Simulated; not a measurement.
Q: These are the eigenvalues of the occupied orbitals of an atom or ion with whole-number occupations (hartree). Method: Dirac Kohn-Sham, LDA (Slater exchange, Perdew-Wang correlation), spin-unpolarised, spherical densities, finite nucleus; Fermi nuclear charge, rms radius of each element as measured or else 0.836 A^(1/3) + 0.57 fm; computed with a radial shooting solver on a logarithmic mesh with Libxc functionals.

| orbital | eigenvalue |
|---|---|
| 1s1/2 | -4714.281 |
| 2s1/2 | -895.5850 |
| 2p1/2 | -866.2529 |
| 2p3/2 | -692.2807 |
| 3s1/2 | -229.6270 |
| 3p1/2 | -215.9580 |
| 3p3/2 | -175.4320 |
| 3d3/2 | -153.5858 |
| 3d5/2 | -145.5598 |
| 4s1/2 | -60.37811 |
| 4p1/2 | -54.08496 |
| 4p3/2 | -43.28179 |
| 4d3/2 | -33.22050 |
| 4d5/2 | -31.26216 |
| 4f5/2 | -18.00204 |
| 4f7/2 | -17.47306 |
| 5s1/2 | -14.14951 |
| 5p1/2 | -11.60860 |
| 5p3/2 | -8.89516 |
| 5d3/2 | -5.14737 |
| 5d5/2 | -4.74042 |
| 6s1/2 | -2.46736 |
| 6p1/2 | -1.69621 |
| 6p3/2 | -1.23053 |
| 5f5/2 | -0.71530 |
| 5f7/2 | -0.66014 |
| 7s1/2 | -0.41835 |
| 6d3/2 | -0.39232 |
| 6d5/2 | -0.35969 |

Which element is it, and in what charge state? The configuration may be excited. Open shells, if any, are shared by 2j + 1.

A: Z = 96, curium, charge +1: Cm+ in [Rn] 5f6 6d1 7s2. The list shows which subshells hold electrons but not how many an open one holds; the 1s level, -4714.3 hartree, gives Z - s = 97.1 by -(Z - s)^2/2, which with screening and relativity narrows Z to a few neighbours, and the depths of the outer levels then fix element, charge and occupations together.

Time and hardware: the calculation behind this took 0.23 s of wall time on one thread (processor not recorded).
